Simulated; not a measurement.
Results of a calculation; reference values are marked as such.
Exchange energies: the exact (Fock) value of the Kohn-Sham orbitals and density-functional approximations, as 100 (|E| - |E exact|)/|E exact|, negative where the magnitude is too small. Species: Si3+ [Ne] 3s1; Ga2+ [Ar] 3d10 4s1. Code: a radial shooting solver on a logarithmic mesh with Libxc functionals. Model: non-relativistic Kohn-Sham, LDA (Slater exchange, Perdew-Wang correlation), spin-polarised, spherical densities, point nucleus. Every spin shell is full or empty, so the densities are truly spherical. Functionals are evaluated on that one density, not self-consistently.

[
 {"functional": "exact (hartree)", "Si3+": "-19.4366", "Ga2+": "-72.9235"},
 {"functional": "LDA", "Si3+": "-8.41", "Ga2+": "-5.69"},
 {"functional": "PW86", "Si3+": "+0.58", "Ga2+": "+0.36"},
 {"functional": "WC", "Si3+": "-1.69", "Ga2+": "-0.82"},
 {"functional": "AM05", "Si3+": "-7.25", "Ga2+": "-5.16"},
 {"functional": "G96", "Si3+": "+0.13", "Ga2+": "+0.54"},
 {"functional": "TPSS", "Si3+": "+0.30", "Ga2+": "+0.19"},
 {"functional": "revTPSS", "Si3+": "-0.35", "Ga2+": "-0.55"},
 {"functional": "SCAN", "Si3+": "+0.31", "Ga2+": "+0.39"},
 {"functional": "MS2", "Si3+": "+0.18", "Ga2+": "-0.19"},
 {"functional": "TASK", "Si3+": "-2.76", "Ga2+": "-2.43"}
]

Timing: of two timed runs behind this, the shorter took 0.17 s of wall time and the longer 0.27 s, on one thread (processor not recorded).
